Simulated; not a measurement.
Bk84+, 13 electrons, occupied as [Ne] 3s2 3p1. Method: scalar-relativistic Kohn-Sham, PBEsol, spin-unpolarised, spherical densities, point nucleus; computed with a radial shooting solver on a logarithmic mesh with Libxc functionals.

Unscreened Slater integrals over Kohn-Sham orbitals (cm^-1).

F0(3p,3p): 1520900
F2(3p,3p): 753460
F0(3p,3s): 1531700
G1(3p,3s): 994040
F0(3p,2p): 2014500
F2(3p,2p): 528270
G0(3p,2p): 215590
G2(3p,2p): 239050
F0(3p,2s): 1981600
G1(3p,2s): 173530
F0(3s,3s): 1546600
F0(3s,2p): 2012600
G1(3s,2p): 219300
F0(3s,2s): 1995600
G0(3s,2s): 179210
F0(2p,2p): 4061300
F2(2p,2p): 1904900
F0(2p,2s): 3900600
G1(2p,2s): 2284500
F0(2s,2s): 3814400

Derived for the open shells (J is the average intra-shell exchange parameter used in DFT+U). 3p: J = F2/5 = 150700 cm^-1.

Cost: the run behind this took 0.09 s of wall time on one thread (processor not recorded).
